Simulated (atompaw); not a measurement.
Cutoff test, iron, PAW (atompaw)

iron (Fe), PAW, made with atompaw 4.2.0.5 (PBE, scalar-relativistic). Core [Ne], reference 3s2 3p6 3d5 4s0 4p0 (charge +3). Waves: 3s (bound): rc 1.40 bohr; 4s (bound, empty): rc 1.45 bohr; 3p (bound): rc 1.45 bohr; 4p (bound, empty): rc 1.45 bohr; 3d (bound): rc 1.45 bohr; 3d channel at -2.6 Ry: rc 1.45 bohr. Local part: bessel scheme, radius 1.40 bohr. Core correction: smooth core density matched at 0.75 bohr. Augmentation charge: sinc compensation charge, radius 1.05 bohr; PAW radius 1.45 bohr; waves and projectors: custom polynom vanderbiltortho.

The pseudo-atom Hamiltonian at the reference potential is diagonalised in spherical Bessel functions j_l(qr) that vanish at 20 bohr, with q² up to the cutoff. All-electron valence levels (Ry): 3s -9.6407, 4s -2.3004, 3p -7.1265, 4p -1.7736, 3d -3.1763.

How do the lowest levels (Ry) of each channel move with the cutoff, and are there ghosts?

```
cutoff (Ry)     s #1     s #2     p #1     p #2     p #3     d #1     d #2     f #1     f #2  Σ f·Δε (mRy)
          8  -8.5592  -2.0748  -4.2339  -1.3295  -0.6568  -1.4265  -0.6813  -0.6260  -0.3888       28268.0
         12  -9.2792  -2.2250  -5.5277  -1.5403  -0.7254  -1.6322  -0.7555  -0.6279  -0.3901       18036.6
         18  -9.5900  -2.2909  -6.6853  -1.7068  -0.7793  -2.2366  -0.9176  -0.6286  -0.3906        7447.1
         25  -9.6352  -2.2994  -7.0675  -1.7640  -0.7985  -2.8191  -1.0130  -0.6287  -0.3907        2150.7
         35  -9.6395  -2.3000  -7.1235  -1.7731  -0.8018  -3.1445  -1.0546  -0.6287  -0.3907         179.9
         45  -9.6401  -2.3002  -7.1241  -1.7732  -0.8019  -3.1729  -1.0585  -0.6287  -0.3907          32.4
         55  -9.6406  -2.3003  -7.1253  -1.7734  -0.8020  -3.1736  -1.0586  -0.6287  -0.3907          20.9
         70  -9.6407  -2.3004  -7.1264  -1.7736  -0.8020  -3.1754  -1.0588  -0.6287  -0.3907           5.6
         90  -9.6407  -2.3004  -7.1264  -1.7736  -0.8020  -3.1761  -1.0589  -0.6287  -0.3907           1.6
        110  -9.6407  -2.3004  -7.1265  -1.7736  -0.8020  -3.1761  -1.0589  -0.6287  -0.3907           0.8
        140  -9.6407  -2.3004  -7.1265  -1.7736  -0.8020  -3.1762  -1.0589  -0.6287  -0.3907           0.3
        400  -9.6407  -2.3004  -7.1265  -1.7736  -0.8020  -3.1763  -1.0589  -0.6287  -0.3907           0.0
```

Result: no extra level below or beside the all-electron valence levels (s, p, d, f tested); 10 mRy is reached at 70 Ry and 1 mRy at 110 Ry.

Run time: the atompaw run behind this took 2.4 s (wall time) on one thread (processor not recorded).
